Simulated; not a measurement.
# Molecular dynamics, step by step

C₃H₆F₄GeO₂, singlet, PBE0-D4/def2-SVP. Settings (timestep in fs, temperature in K, friction in 1/fs; T counts 48 degrees of freedom, while the starting velocities carry no drift of the centre of mass, so T starts below the set value):

```yaml
hamiltonian: {xc: pbe0, dispersion: d4}
md: {n_steps: 60, timestep: 0.25, temperature: 700, ensemble: nvt_langevin, seed: 122, friction: 0.002, initial_velocities: maxwell_boltzmann}
```

Start:

| atom | x (Å) | y (Å) | z (Å) |
| --- | --- | --- | --- |
| C1 | 1.8445 | -0.1283 | -1.8368 |
| O2 | 0.4217 | -0.3152 | -1.8296 |
| C3 | -0.1870 | -0.1613 | -0.6814 |
| C4 | -1.6550 | -0.3686 | -0.7360 |
| O5 | 0.4562 | 0.1297 | 0.3229 |
| H6 | 2.0903 | 0.8854 | -1.5228 |
| H7 | 2.3190 | -0.8406 | -1.1628 |
| H8 | 2.1511 | -0.3019 | -2.8643 |
| H9 | -1.9783 | -0.6112 | -1.7445 |
| H10 | -2.1468 | 0.5386 | -0.3808 |
| H11 | -1.9171 | -1.1711 | -0.0440 |
| F12 | -1.1597 | 1.6706 | 1.5716 |
| Ge13 | -0.2064 | 0.4403 | 2.3050 |
| F14 | -0.7202 | 0.6976 | 3.9273 |
| F15 | -0.7767 | -1.1751 | 2.1446 |
| F16 | 1.4644 | 0.7111 | 2.5318 |

| step | time (fs) | potential energy less the start (meV) | kinetic energy (meV) | T (K) |
| --- | --- | --- | --- | --- |
| 0 | 0.00 | 0.0 | 1357.2 | 656 |
| 4 | 1.00 | 104.8 | 1219.9 | 590 |
| 8 | 2.00 | 330.0 | 973.3 | 471 |
| 12 | 3.00 | 487.8 | 796.6 | 385 |
| 16 | 4.00 | 536.5 | 729.0 | 352 |
| 20 | 5.00 | 535.7 | 711.2 | 344 |
| 24 | 6.00 | 568.5 | 688.2 | 333 |
| 28 | 7.00 | 666.9 | 608.6 | 294 |
| 32 | 8.00 | 747.6 | 525.9 | 254 |
| 36 | 9.00 | 674.4 | 603.8 | 292 |
| 40 | 10.00 | 486.4 | 778.1 | 376 |
| 44 | 11.00 | 406.5 | 852.5 | 412 |
| 48 | 12.00 | 487.3 | 731.7 | 354 |
| 52 | 13.00 | 584.2 | 659.8 | 319 |
| 56 | 14.00 | 582.8 | 672.9 | 325 |
| 60 | 15.00 | 513.3 | 715.5 | 346 |

Step 44, positions (Å) and forces (eV/Å):

| atom | x | y | z | Fx | Fy | Fz |
| --- | --- | --- | --- | --- | --- | --- |
| C1 | 1.854 | -0.152 | -1.879 | -0.574 | 1.238 | -0.154 |
| O2 | 0.438 | -0.379 | -1.872 | -0.522 | 0.012 | 2.002 |
| C3 | -0.158 | -0.203 | -0.668 | 0.413 | 0.556 | -0.361 |
| C4 | -1.654 | -0.285 | -0.687 | 0.159 | -0.114 | -0.877 |
| O5 | 0.490 | 0.082 | 0.355 | -0.174 | -0.652 | -1.650 |
| H6 | 1.995 | 0.858 | -1.468 | 0.360 | 0.003 | -0.105 |
| H7 | 2.378 | -0.836 | -1.244 | 0.365 | -0.813 | 0.555 |
| H8 | 2.229 | -0.196 | -2.907 | -0.298 | -0.138 | -0.080 |
| H9 | -2.022 | -0.577 | -1.681 | 0.121 | 0.182 | 0.006 |
| H10 | -2.115 | 0.671 | -0.373 | 0.344 | -0.193 | -0.018 |
| H11 | -1.967 | -1.057 | 0.005 | -0.067 | -0.281 | 0.588 |
| F12 | -1.062 | 1.644 | 1.507 | -1.312 | 1.680 | -0.898 |
| Ge13 | -0.224 | 0.457 | 2.314 | 0.811 | -3.258 | -1.201 |
| F14 | -0.710 | 0.688 | 3.877 | -1.153 | 0.486 | 2.507 |
| F15 | -0.830 | -1.208 | 2.171 | 0.419 | 1.198 | -0.138 |
| F16 | 1.410 | 0.742 | 2.618 | 1.109 | 0.091 | -0.175 |

Last step (60):

```
16
angstrom
C 1.8623 -0.1525 -1.8866
O 0.4386 -0.3982 -1.8535
C -0.1336 -0.2065 -0.6855
C -1.6619 -0.2762 -0.6869
O 0.5092 0.0514 0.3542
H 2.0396 0.9011 -1.4502
H 2.3344 -0.8979 -1.2389
H 2.1721 -0.1961 -2.9441
H -1.9176 -0.5687 -1.7717
H -2.0114 0.7296 -0.2752
H -1.9307 -0.9671 0.1225
F -1.0468 1.6557 1.4754
Ge -0.2270 0.4529 2.3146
F -0.7241 0.6954 3.8933
F -0.8384 -1.2067 2.1837
F 1.4085 0.7570 2.6450
```

Time: 120 s of wall clock on 11 CPU threads; the host was shared. Peak host memory: 1.4 GiB.
